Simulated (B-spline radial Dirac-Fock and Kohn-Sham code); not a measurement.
## Cf⁷³⁺: scattering cross sections and density moments

System: californium as Cf⁷³⁺ in the configuration [Ar] 3d7.

These are calculated numbers from an atomic code on a B-spline grid; the model is Dirac-Fock densities.

- Sum of ⟨r⟩: 2.320 bohr
- Sum of ⟨r²⟩: 0.3055 bohr²
- Sum of ⟨1/r⟩: 678.49 per bohr
- Langevin diamagnetic susceptibility: -0.242 × 10⁻⁶ cm³/mol
- Lamb shielding (α²/3)Σ⟨1/r⟩: 12040 ppm

Coherent scattering is the Thomson cross section weighted by f₀², without anomalous dispersion; incoherent scattering is Klein-Nishina weighted by S. The Lamb formula is the non-relativistic shielding expression. Electron correlation is left out. A dash stands where the photon energy is too low for the impulse approximation behind that column.

```csv
hν (keV),coherent (b),incoherent (b),incoherent per electron (b)
1,415.5,–,–
2,414.8,–,–
8.0478,400.5,–,–
10,392.6,–,–
17.4793,351.3,–,–
50,161.3,–,–
100,64.64,6.870,0.275
200,21.84,7.675,0.307
```
